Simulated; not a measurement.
Np+, configuration [Rn] 5f4 6d1 7s1.

Calculated with a radial shooting solver on a logarithmic mesh with Libxc functionals: Dirac Kohn-Sham, PBE, spin-unpolarised, spherical densities, point nucleus; open shells are shared between the two j in proportion to 2j + 1.

Energy parts (hartree):
total: -28879.1649
kinetic: 35663.6912
electron-nucleus: -74781.8972
Hartree: 10727.2694
exchange-correlation: -488.2283

Orbitals (lengths in bohr, moments of r in powers of bohr; <r^-3> diverges for s and p1/2; r(max) is where P^2 peaks):
orbital,occ.,eigenvalue (hartree),r(max),<r>,<r^2>,<r^-3>
1s1/2,2,-4371.157,0.007950,0.01342,0.0002534,-
2s1/2,2,-819.8783,0.04771,0.05555,0.003728,-
2p1/2,2,-790.6075,0.03396,0.04493,0.002565,-
2p3/2,4,-642.0609,0.04303,0.05531,0.003729,36750
3s1/2,2,-207.8822,0.1348,0.1447,0.02413,-
3p1/2,2,-194.6309,0.1247,0.1359,0.02167,-
3p3/2,4,-160.3032,0.1427,0.1546,0.02778,9158
3d3/2,4,-139.5140,0.1097,0.1332,0.02082,1631
3d5/2,6,-132.5964,0.1144,0.1387,0.02244,1247
4s1/2,2,-53.51167,0.2998,0.3143,0.1117,-
4p1/2,2,-47.53184,0.2957,0.3126,0.1113,-
4p3/2,4,-38.53331,0.3305,0.3493,0.1386,2430
4d3/2,4,-29.06916,0.3181,0.3456,0.1377,406.9
4d5/2,6,-27.42098,0.3281,0.3566,0.1463,302.7
4f5/2,6,-14.97846,0.2784,0.3448,0.1392,75.19
4f7/2,8,-14.54492,0.2827,0.3502,0.1434,70.27
5s1/2,2,-12.14749,0.6215,0.6533,0.4772,-
5p1/2,2,-9.81093,0.6391,0.6790,0.5178,-
5p3/2,4,-7.65356,0.7110,0.7581,0.6450,580.3
5d3/2,4,-4.24376,0.7664,0.8465,0.8139,80.68
5d5/2,6,-3.92287,0.7898,0.8744,0.8685,59.16
6s1/2,2,-2.05233,1.320,1.439,2.314,-
6p1/2,2,-1.37411,1.439,1.609,2.909,-
6p3/2,4,-1.02138,1.635,1.848,3.845,90.41
5f5/2,1.71429,-0.39768,1.010,1.380,2.363,6.558
5f7/2,2.28571,-0.36205,1.030,1.424,2.533,5.931
7s1/2,1,-0.34719,3.275,3.706,15.38,-
6d3/2,0.4,-0.30396,2.242,2.835,9.375,5.916
6d5/2,0.6,-0.28126,2.353,2.984,10.39,4.099

The highest occupied level is 6d5/2 at -7.653 eV. The density falls to 0.001 e/bohr^3 at r = 4.75 bohr. Summed over all electrons, <r^2> = 78.92 bohr^2, which gives a Langevin (diamagnetic) susceptibility term of -62.5 x 10^-6 cm^3/mol. For comparison, the ionisation energy in NIST's Atomic Spectra Database is 11.5 eV (semi-empirical). In exact Kohn-Sham theory the highest level is minus the ionisation energy, but local and semilocal functionals leave it too shallow, through self-interaction and a potential that decays too fast; potentials with the right tail come closer.

Beside tabulated values, note that spin-unpolarised runs miss the spin-polarisation part of the exchange energy of open shells.

The run behind this needed 0.26 s of wall time on one thread (processor not recorded).
